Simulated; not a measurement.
A set of 12 reactions (group exchange), with CCSD(T)/CBS values in kJ/mol:

```
                                                                                                 reaction      ΔE
                                                   `CO[SiH](Cl)C#N` + GeH₄ → `N#[C][GeH3]` + `CO[SiH2]Cl`    16.4
                                                        `O=CB(S)Cl` + `COC(N)O` → `NB(S)Cl` + `COC(O)C=O`  -145.0
                                  `[AlH2][SiH]([SiH3])CCl` + `CCF` → `C[CH](F)[AlH2]` + `[SiH3][SiH2]CCl`    66.7
                                  `F[Si](Cl)(Cl)[O][GeH3]` + `N=CF` → `N=[C](F)[GeH3]` + `O[Si](F)(Cl)Cl`    63.1
`[SiH3][SiH]1[CH2][AlH]1` + `[CH3][GeH]([Cl])[Cl]` → `[CH3][Ge]([SiH3])([Cl])[Cl]` + `[CH2]1[AlH][SiH2]1`    -5.6
                                                  `N[SiH](F)BCl` + `BCC1CO1` → `B[SiH](F)BCl` + `NCC1CO1`   168.0
                 `[SiH3][NH][AlH][SeH]` + `[OH][AlH][SiH3]` → `[OH][AlH][SiH2][SeH]` + `[AlH2][NH][SiH3]`    62.5
                                             `C[S][GeH2][Cl]` + `C/C=C/C` → `C/C=C/CC` + `[SH][GeH2][Cl]`    -7.7
                                                                `CC(=N)C=O` + `OCS` → `O=CC(O)S` + `CC=N`   -14.7
                                                            `[CH3][GaH2]` + `CCO` → `OC[CH2][GaH2]` + CH₄   -30.4
                                                              `CSBO` + `CBCC(O)=S` → `CBCBO` + `CSC(O)=S`    40.6
                                                      `COB(C)O[SiH3]` + `CC=O` → `CB(C)O[SiH3]` + `COC=O`    78.6
```

Calculated with an electronic-structure code (gas phase, PBE0-D4/def2-TZVP geometries, no zero-point term in ΔE). CBS: MP2 limit from def2 TZ/QZ plus the TZ coupled-cluster correction, frozen cores. This one scheme is used for every species. Double bonds are as drawn, so ΔE can hold a change between cis and trans. DFT in def2-TZVPP. B3LYP here is the variant with VWN-RPA as its local correlation; programs differ in this. For Ga, Ge, Se outer-core shells are correlated without core-valence functions, which leaves a few kJ/mol of doubt a bond. Scalar relativity is left out up to krypton. One conformer a species, not always the lowest. Close contacts that the SMILES don't draw, and that count in the energies: Cl···Al 2.56 Å in `[AlH2][SiH]([SiH3])CCl`; Ga···O 2.21 Å in `OC[CH2][GaH2]`.

**Question.** Give the mean, mean absolute and largest difference (level minus CCSD(T)/CBS, kJ/mol) for: r2SCAN-D4, ωB97X-V, ωB97M-V, B2PLYP, PBE, r2SCAN, B3LYP, HF/def2-TZVPP, SCS-MP2/def2-TZVPP, CCSD(T)/def2-TZVPP, HF/def2-QZVPP, MP2/def2-QZVPP, MP2/CBS(def2), CCSD/CBS(def2). (Estimate.)

**Answer.** Computed: 
| level | mean | mean absolute | largest |
| --- | --- | --- | --- |
| r2SCAN-D4 | -1.3 | 4.2 | -10.6 |
| ωB97X-V | -0.9 | 2.1 | -6.6 |
| ωB97M-V | -1.0 | 2.1 | -4.3 |
| B2PLYP | -0.5 | 1.9 | -7.7 |
| PBE | -2.7 | 7.6 | -18.4 |
| r2SCAN | -1.4 | 4.1 | -10.8 |
| B3LYP | -1.1 | 3.2 | -12.0 |
| HF/def2-TZVPP | 2.8 | 9.5 | 23.0 |
| SCS-MP2/def2-TZVPP | 0.3 | 2.4 | 8.4 |
| CCSD(T)/def2-TZVPP | -0.1 | 2.0 | -4.1 |
| HF/def2-QZVPP | 3.1 | 10.0 | 24.9 |
| MP2/def2-QZVPP | -0.1 | 2.6 | 11.2 |
| MP2/CBS(def2) | -0.2 | 2.9 | 12.5 |
| CCSD/CBS(def2) | 0.5 | 2.2 | -4.2 |

The largest T1 diagnostic in the set is 0.016, for `CSC(O)=S` (customary mark 0.02).

CCSD(T)/CBS is a level of theory with its own doubt, and the functionals carry their triple-zeta basis error, so these figures describe this set and don't rank the functionals.

Wall-clock times of runs on species here (5 to 15 atoms): PBE0-D4/def2-TZVPP single point (48 runs), 0.25 to 17 s each on 2 to 4 threads, plus one NVIDIA H100 GPU for 3 of the runs; B97M-V/def2-TZVPP single point (37 runs), 1 to 18 s each on 2 to 4 threads, plus one NVIDIA H100 GPU for 2 of the runs; wB97M-V/def2-TZVPP single point (48 runs), 0.9 to 23 s each on 2 to 4 threads, plus one NVIDIA H100 GPU for 3 of the runs; MP2/def2-QZVPP single point (42 runs), 6 to 50 s each on 2 to 4 threads, plus one NVIDIA H100 GPU for 2 of the runs; CCSD(T)/def2-QZVPP single point (5 runs), 4.8 s to 5.7 min each on 2 to 3 threads, plus one NVIDIA H100 GPU for 2 of the runs; PBE0-D4/def2-TZVP vibrational analysis (37 runs), 1.7 s to 5.7 min each on 2 to 4 threads, plus one NVIDIA H100 GPU for 2 of the runs. They ran on various AMD EPYC, Arm Neoverse and Intel Xeon processors (where recorded). Some hosts and some GPUs were shared, and the program was a development build.
